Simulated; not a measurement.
Species: Og. Configuration: [Rn] 5f14 6d10 7s2 7p6 (a chosen configuration; the ground configuration is not known).

All-electron calculation, scalar-relativistic Kohn-Sham, r2SCAN, spin-polarised, spherical densities, finite nucleus; meta-GGA in the generalised Kohn-Sham scheme; Fermi nuclear charge, rms radius 6.14 fm (estimated from 0.836 A^(1/3) + 0.57 fm). Program: a radial shooting solver on a logarithmic mesh with Libxc functionals.

Energy parts (eV):
part                       energy
total                 -1473888.95
kinetic                2057049.09
electron-nucleus      -4022760.81
Hartree                 512361.13
exchange-correlation    -20538.36

Orbitals (lengths in bohr, moments of r in powers of bohr; <r^-3> diverges for s and p1/2; r(90%) holds 90 % of the orbital's charge):
orbital,occ.,eigenvalue (eV),<r^4>,r(90%),<r^-3>,<r^2>
1s,2,-222909.1,4.362e-08,0.0170,-,0.0001153
2s,2,-46723.49,5.090e-06,0.0591,-,0.001663
2p,6,-33601.51,7.054e-06,0.0640,151100,0.001858
3s,2,-12722.22,0.0001842,0.144,-,0.01097
3p,6,-9242.619,0.0003033,0.164,40800,0.01389
3d,10,-7363.507,0.0002509,0.157,3266,0.01203
4s,2,-3758.628,0.003412,0.298,-,0.04894
4p,6,-2634.451,0.006000,0.343,12150,0.06449
4d,10,-1918.807,0.007365,0.363,925.0,0.06992
4f,14,-1286.031,0.006485,0.353,216.3,0.06242
5s,2,-1041.546,0.04787,0.573,-,0.1862
5p,6,-664.8172,0.09196,0.675,3578,0.2566
5d,10,-397.8129,0.1517,0.767,247.0,0.3239
6s,2,-224.4161,0.7200,1.13,-,0.7215
5f,14,-157.0759,0.2945,0.908,45.67,0.4304
6p,6,-114.2573,1.777,1.41,828.2,1.121
6d,10,-37.0301,5.664,1.89,41.24,1.917
7s,2,-28.5837,19.46,2.58,-,3.639
7p,6,-7.4015,107.4,3.96,95.56,8.197

The highest occupied level is 7p at -7.402 eV. Summed over all electrons, <r^2> = 97.27 bohr^2, which gives a Langevin (diamagnetic) susceptibility term of -77 x 10^-6 cm^3/mol.

Time and hardware: the run behind this took 0.5 s of wall time on one thread (processor not recorded).
